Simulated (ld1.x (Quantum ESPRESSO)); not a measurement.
## Cutoff test, titanium (Ti), TM

ld1.x (Quantum ESPRESSO) 7.5 input, shortened:

```
&input
   title='Ti', zed=22., rel=2, dft='PBE', iswitch=3,
   config='[Ar] 3d2 4s2 4p0', rel_dist='average'
 /
 &inputp
   pseudotype=2, tm=.true., lloc=-1, rcloc=2.65,
   nlcc=.true., new_core_ps=.true., rcore=1.05
 /
3
4S  1  0   2.00   0.00  2.70  2.70  0.0
3P  2  1   6.00   0.00  1.40  1.40  0.0
3D  3  2   2.00   0.00  2.40  2.40  0.0
 &test
   configts(1)='3p6 3d2 4s2 4p0'
 /
```

Open shells are filled in proportion to 2j + 1 (rel_dist='average').

The pseudo-atom Hamiltonian at the reference potential is diagonalised in spherical Bessel functions j_l(qr) that vanish at 20 bohr, with q² up to the cutoff. All-electron valence levels (Ry): 4s -0.3283, 3p1/2 -2.8880, 4p1/2 -0.1091, 3p3/2 -2.8397, 4p3/2 -0.1071, 3d3/2 -0.3151, 3d5/2 -0.3117.

Problem. How do the lowest levels (Ry) of each channel move with the cutoff, and are there ghosts?

Solution.

```
cutoff (Ry)     s #1    s #2  p1/2 #1  p1/2 #2  p3/2 #1  p3/2 #2  d3/2 #1  d5/2 #1  d5/2 #2    f #1  Σ f·Δε (mRy)
          8  -0.3271  0.0015  -1.4189  -0.0490  -1.4184  -0.0488   0.0369   0.0369   0.1085  0.1040        9325.7
         12  -0.3279  0.0013  -2.0549  -0.0726  -2.0442  -0.0721   0.0323   0.0323   0.0996  0.1040        5539.9
         15  -0.3282  0.0013  -2.4299  -0.0833  -2.4080  -0.0825   0.0247   0.0247   0.0887  0.1040        3318.8
         21  -0.3283  0.0013  -2.7266  -0.0903  -2.6911  -0.0892  -0.1121  -0.1111   0.0552  0.1040        1320.3
         30  -0.3283  0.0013  -2.8698  -0.0932  -2.8239  -0.0919  -0.2739  -0.2711   0.0502  0.1040         181.2
         40  -0.3283  0.0013  -2.8865  -0.0935  -2.8384  -0.0922  -0.3133  -0.3100   0.0496  0.1040          11.6
         45  -0.3283  0.0013  -2.8874  -0.0935  -2.8391  -0.0922  -0.3146  -0.3113   0.0496  0.1040           4.6
         55  -0.3283  0.0013  -2.8875  -0.0935  -2.8391  -0.0922  -0.3150  -0.3116   0.0496  0.1040           3.6
         70  -0.3283  0.0013  -2.8878  -0.0935  -2.8395  -0.0922  -0.3150  -0.3116   0.0496  0.1040           1.4
         80  -0.3283  0.0013  -2.8880  -0.0935  -2.8396  -0.0922  -0.3151  -0.3117   0.0496  0.1040           0.4
        100  -0.3283  0.0013  -2.8880  -0.0935  -2.8397  -0.0922  -0.3151  -0.3117   0.0496  0.1040           0.0
        400  -0.3283  0.0013  -2.8880  -0.0935  -2.8397  -0.0922  -0.3151  -0.3117   0.0496  0.1040           0.0
```

Result: no extra level below or beside the all-electron valence levels (s, p1/2, p3/2, d3/2, d5/2, f tested); 10 mRy is reached at 45 Ry and 1 mRy at 80 Ry.

Its largest configuration-test error is +1120 meV.

The calculation behind this took 2.2 s (wall time) on one thread (processor not recorded).
